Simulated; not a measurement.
The numbers below are computed, except where a source is named.
Species: Pa+. Configuration: [Rn] 5f2 7s2 (the NIST ground configuration).

Code: a radial shooting solver on a logarithmic mesh with Libxc functionals. Model: Dirac Kohn-Sham, PBE, spin-unpolarised, spherical densities, point nucleus; open shells are shared between the two j in proportion to 2j + 1.

Energy parts (hartree):
part                       energy
total                 -27301.8085
kinetic                33309.9206
electron-nucleus      -70323.4147
Hartree                10180.5981
exchange-correlation    -468.9125

Orbitals (lengths in bohr, moments of r in powers of bohr):
orbital	occ.	eigenvalue (hartree)	<r^4>
1s1/2	2	-4145.363	2.070e-07
2s1/2	2	-771.1365	0.00002828
2p1/2	2	-743.1245	0.00001625
2p3/2	4	-609.8128	0.00003017
3s1/2	2	-194.0823	0.001007
3p1/2	2	-181.3997	0.0008569
3p3/2	4	-150.7720	0.001346
3d3/2	4	-130.6928	0.0008547
3d5/2	6	-124.4468	0.0009731
4s1/2	2	-49.26747	0.02059
4p1/2	2	-43.58125	0.02107
4p3/2	4	-35.64246	0.03182
4d3/2	4	-26.58690	0.03371
4d5/2	6	-25.12344	0.03781
4f5/2	6	-13.23521	0.04149
4f7/2	8	-12.85800	0.04389
5s1/2	2	-11.04224	0.3812
5p1/2	2	-8.86052	0.4629
5p3/2	4	-7.01449	0.7064
5d3/2	4	-3.83221	1.238
5d5/2	6	-3.56023	1.407
5f5/2	0.857143	-0.35948	19.93
5f7/2	1.14286	-0.33302	23.19
6s1/2	2	-1.93659	9.274
6p1/2	2	-1.31211	15.18
6p3/2	4	-1.00856	25.54
6d3/2	0	-0.32973	152.9
6d5/2	0	-0.30813	182.2
7s1/2	2	-0.35771	363.1
7p1/2	0	-0.23641	790.7
7p3/2	0	-0.20062	1221

The highest occupied level is 5f7/2 at -9.062 eV. The density falls to 0.001 e/bohr^3 at r = 5.03 bohr.

Timing: the calculation behind this took 0.28 s of wall time on one thread (processor not recorded).
